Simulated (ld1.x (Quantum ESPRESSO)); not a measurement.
## Building the ultrasoft potential for bismuth (PBE, scalar-relativistic).

Bi, ultrasoft, made with ld1.x (Quantum ESPRESSO) 7.5 (PBE, scalar-relativistic). Core [Xe] 4f14 5d10, reference 6s2 6p1 (charge +2). Waves: 6s (bound): rcut 1.75, rcutus 2.10 bohr; 6s channel at -1.75 Ry: rcut 1.75, rcutus 2.10 bohr; 6p (bound): rcut 1.80, rcutus 2.05 bohr; 6p channel at -0.95 Ry: rcut 1.80, rcutus 2.05 bohr. Local part: all-electron potential smoothed inside 1.85 bohr (lloc = -2). Core correction: none. Augmentation charge: built from norm-conserving waves at rcut, not smoothed further.

All-electron outer shells of the reference configuration (PBE, scalar-relativistic, ld1.x):

```json
{"shell": "6s", "level (eV)": "-30.71", "outermost node (bohr)": "0.98", "outermost maximum (bohr)": "1.83"}
{"shell": "6p", "level (eV)": "-19.19", "outermost node (bohr)": "1.14", "outermost maximum (bohr)": "2.27"}
```

Does the generator finish with these settings?

Yes, a potential is produced and its reference levels are reproduced.

Estimate the cutoffs (Ry, on a coarse ladder) from which the occupation-weighted sum of valence levels, in a spherical-Bessel basis at the reference potential, stays within 10 and 1 mRy of its value at 400 Ry.

10 Ry and 18 Ry.

Does the potential have ghost states?

Ghost state, extra bound levels that the all-electron valence spectrum of the same l lacks: d at -17.1 eV. A true bound ghost makes a file unfit for plane-wave use.

Is the overlap operator S = 1 + Σ q|β⟩⟨β| positive definite (Bessel basis up to 400 Ry)?

Yes: its lowest eigenvalue is 0.32 (s channel).

Which valence shell sets the plane-wave cutoff?

6p: its level needs 15 Ry to come within 1 mRy, against 10 Ry for 6s.

Its largest configuration-test error is +164 meV (6s1 6p3). 2 of 7 tests not solved or not reliable. Not counted: 6s0 6p5 (solver errors, printed error -82.9 eV).

Run time: the run behind this took 3.7 s of wall time on one thread (processor not recorded).
